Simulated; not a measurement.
Results of a calculation; reference values are marked as such.
Ac85+, 4 electrons, occupied as [He] 2s2. Code: a radial shooting solver on a logarithmic mesh with Libxc functionals. Model: Dirac Kohn-Sham, PBE, spin-unpolarised, spherical densities, point nucleus.

Normalised radial functions P(r) = r R(r) (large component), r in bohr:

r	2p3/2
0.0006217	0.0087
0.0007472	0.0122
0.0008982	0.0171
0.00108	0.0241
0.001308	0.0343
0.001572	0.0480
0.00189	0.0670
0.00229	0.0947
0.002753	0.1314
0.003309	0.1816
0.003977	0.2497
0.004819	0.3460
0.005793	0.4695
0.006963	0.6317
0.00837	0.8410
0.01014	1.1189
0.01219	1.4488
0.01465	1.8424
0.01761	2.2928
0.02134	2.8020
0.02565	3.2889
0.03083	3.7177
0.03736	4.0260
0.04491	4.1095
0.05398	3.9273
0.06489	3.4675
0.07862	2.7508
0.0945	1.9599
0.1136	1.2162
0.1365	0.6391
0.1654	0.2637
0.1989	0.0882

2p3/2 (empty): eigenvalue -25891 eV, 0 radial nodes, <r> = 0.0552 bohr, 90 % of the charge inside 0.0891 bohr.

The calculation behind this took 0.04 s of wall time on one thread (processor not recorded).
